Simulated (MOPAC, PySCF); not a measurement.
C6H18W, start 2, neutral singlet in the gas phase. The multiplicity was assumed; other spin states weren't computed. In the def2 sets core potentials replace the inner electrons of W.

Cartesian coordinates (Å):
```xyz
25

W      0.0024    -0.0011     0.2170
C      1.8453     0.0379     1.2951
H      1.5137    -0.0911     2.3530
H      2.5942    -0.7440     1.0652
H      2.3315     1.0329     1.2113
C     -0.9399     1.5581     1.3311
H     -0.6396     2.6010     1.1142
H     -2.0457     1.4831     1.2589
H     -0.6503     1.3186     2.3820
C     -0.8643    -1.6142     1.3156
H     -1.9202    -1.8717     1.1070
H     -0.2478    -2.5332     1.2214
H     -0.7892    -1.2605     2.3715
C      1.5379    -0.0725    -1.3591
H      2.0296    -1.0615    -1.2190
H      1.1907     0.0025    -2.4051
H      2.2989     0.7152    -1.1742
C     -0.7217     1.3894    -1.3287
H     -0.1090     2.3071    -1.1812
H     -0.6255     1.0678    -2.3813
H     -1.7821     1.6521    -1.1273
C     -0.8581    -1.2984    -1.3397
H     -1.9575    -1.2296    -1.1778
H     -0.6407    -1.0371    -2.3910
H     -0.5527    -2.3510    -1.1590
```
Charge 0, spin multiplicity 1.

All levels are single points at this geometry (PBE-D3(BJ)/def2-SVP); Pople sets use spherical d functions. Orbital energies aren't observables, and empty levels follow the basis.

PM7 in MOPAC gives gap (eV) = 10.00.

### Question
Estimate the gap (eV) from each of these levels: B3LYP-D3(BJ)/def2-TZVP in PySCF; TPSSh-D3(BJ)/def2-TZVP in PySCF; PBE/6-31G* (LANL2DZ on W) in PySCF; HF/6-31G* (LANL2DZ on W) in PySCF; PM6 in MOPAC.

### Answer

| level | gap (eV) |
|---|---|
| B3LYP-D3(BJ)/def2-TZVP in PySCF | 4.62 |
| TPSSh-D3(BJ)/def2-TZVP in PySCF | 3.94 |
| PBE/6-31G* (LANL2DZ on W) in PySCF | 2.95 |
| HF/6-31G* (LANL2DZ on W) in PySCF | 11.37 |
| PM6 in MOPAC | 8.84 |
